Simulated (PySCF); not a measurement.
Bonds (- single, = double, # triple, : aromatic): C1=C2, C2-C3, C3=C4, C4-C5, C5=C6, C5-C7, C7#C8, C8-C9. C1 carries H10, H11; C2 carries H12; C3 carries H13; C4 carries H14; C6 carries H15, H16; C9 carries H17, H18, H19. Stereochemistry as in C=C/C=C/C(=C)C#CC. H10 is cis to C3; H16 is cis to C4; H11 is trans to C3; H15 is trans to C4.

Geometry: PBE0-D3(BJ)/def2-SVP; GIAO absolute shieldings from PySCF 2.14.0 with density-fitted response routines, gas phase, non-relativistic, averaged over equivalent atoms.

At WP04/pcSseg-1 (203 basis functions, 57 s wall time on 1 thread of an Arm Neoverse N1, shared host):
```tsv
atoms	σ (ppm)
C2	29.4
C3	33.1
C4	33.2
C5	35.5
C6	42.0
C1	47.9
C8	81.7
C7	94.9
C9	164.5
H13	25.17
H12	25.46
H14	25.78
H15	26.17
H16	26.25
H10	26.34
H11	26.43
H17/H18/H19	29.48
```

Task: Estimate the result of repeating the calculation with PBE0/pcSseg-1.

Result: 
| atoms | σ at PBE0/pcSseg-1 | change |
| --- | --- | --- |
| C2 | 39.3 | +9.9 |
| C3 | 43.3 | +10.2 |
| C4 | 43.6 | +10.4 |
| C5 | 46.7 | +11.2 |
| C6 | 51.7 | +9.7 |
| C1 | 57.4 | +9.5 |
| C8 | 87.4 | +5.7 |
| C7 | 102.6 | +7.7 |
| C9 | 179.0 | +14.5 |
| H13 | 24.54 | -0.63 |
| H12 | 24.76 | -0.70 |
| H14 | 25.15 | -0.63 |
| H15 | 25.54 | -0.63 |
| H16 | 25.65 | -0.60 |
| H10 | 25.70 | -0.64 |
| H11 | 25.81 | -0.62 |
| H17/H18/H19 | 29.15 | -0.33 |

The largest change is at C9 (propargylic methyl carbon). Cost: 203 basis functions, 60 s wall time on 1 thread of an Arm Neoverse N1, shared host. The order of the carbon signals is the same at both levels.
